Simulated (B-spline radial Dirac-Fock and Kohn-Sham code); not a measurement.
Kohn-Sham estimates against Dirac-Fock for the levels of Np⁷⁵⁺

System: the Np⁷⁵⁺ ion, configuration [Ne] 3s2 3p6.

The density-functional columns are spherical, spin-unpolarised Dirac-Kohn-Sham results without Breit or QED terms: −ε is minus the orbital energy of the initial state and ΔSCF the difference of two total energies. The reference in the last column comes from Dirac-Fock ΔSCF + Breit + QED. All numbers are from a radial atomic solver, in eV; a selection of levels is shown. The Kohn-Sham columns are given as differences from the reference. For the 1s level of heavy atoms much of the gap between ΔSCF and the reference is the Breit and QED part, -767.7 eV here; for other levels the error of the functional can be larger.

```
     level  LDA −ε − DF  LDA ΔSCF − DF  Dirac-Fock
    K (1s)        -80.7         +767.4    125316.9
   L1 (2s)       -209.4           -2.6     28869.8
L2 (2p1/2)       -133.9         +124.0     28100.3
L3 (2p3/2)       -169.9          +39.8     24040.7
   M1 (3s)       -101.6          -16.6     11360.9
M2 (3p1/2)        -53.1          +38.5     11048.3
M3 (3p3/2)        -65.4          +16.2      9969.5
```

For the outermost level NIST gives 9970 ± 100 eV (theoretical); the differences from it are LDA −ε -65.90, LDA ΔSCF +15.68, Dirac-Fock -0.52 eV.

Values without a named source are computed, but for edge energies of neutral atoms, which are taken from tables.
